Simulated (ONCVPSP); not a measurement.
## U, ONCV: configuration errors across variants

* Element: U (Z = 92)
* Generator: ONCVPSP 4.0.1
* Type: optimised norm-conserving Vanderbilt (ONCV)
* Functional: PBE
* Relativity: non-relativistic
* Frozen core: [Xe] 4f14 5d10
* Valence charge: 14
* Reference configuration: 5f3 6s2 6p6 6d1 7s2
* Partial waves: 6s+7s: rc 2.70 bohr, ncon 4, nbas 7, qcut 4.8 1/bohr, 2 projectors; 6p: rc 2.35 bohr, ncon 4, nbas 7, qcut 6.9 1/bohr, 1 projector; 6d: rc 2.85 bohr, ncon 3, nbas 6, qcut 3.1 1/bohr, 2 projectors, debl 3.1 Ha; 5f: rc 1.85 bohr, ncon 3, nbas 8, qcut 10.5 1/bohr, local
* Local potential: the f channel
* Core correction: Teter function fitted to the true core (icmod 2), fcfact 0.5

All-electron excitation energies from the reference (eV): (1) 5f3 6s2 6p6 6d1 7s1 5.603; (2) 5f3 6s2 6p6 6d1 7s0 15.870; (3) 5f3 6s2 6p6 6d0 7s0 34.981.

3 further variants failed, have other tests or too few solved ones, and are left out.

A true bound ghost makes a file unfit for plane-wave use even where its test errors are small: the radial tests pick states by their node count and pass the ghost by.

Errors AE − PS in meV (a dash: test not solved or not reliable):

```json
{"change": "base", "(1)": "-0.3", "(2)": "-2.2", "(3)": "+3.9", "bound ghosts": "s, p", "GHOST(+) flags above zero": "d"}
{"change": "p: qcut 5.7", "(1)": "-0.3", "(2)": "-2.1", "(3)": "+3.9", "bound ghosts": "s, p", "GHOST(+) flags above zero": "d"}
{"change": "p: qcut 6.4", "(1)": "-0.3", "(2)": "-2.1", "(3)": "+3.9", "bound ghosts": "s, p", "GHOST(+) flags above zero": "d"}
```

Problem. Give the same row for: p: qcut 4.4.

Solution. -0.3, -1.9, +3.9; bound ghosts: s, p; GHOST(+) flags above zero: d.

Run times: 4 timed runs behind this took 5.5 to 6 s of wall time each, on one thread (processor not recorded).
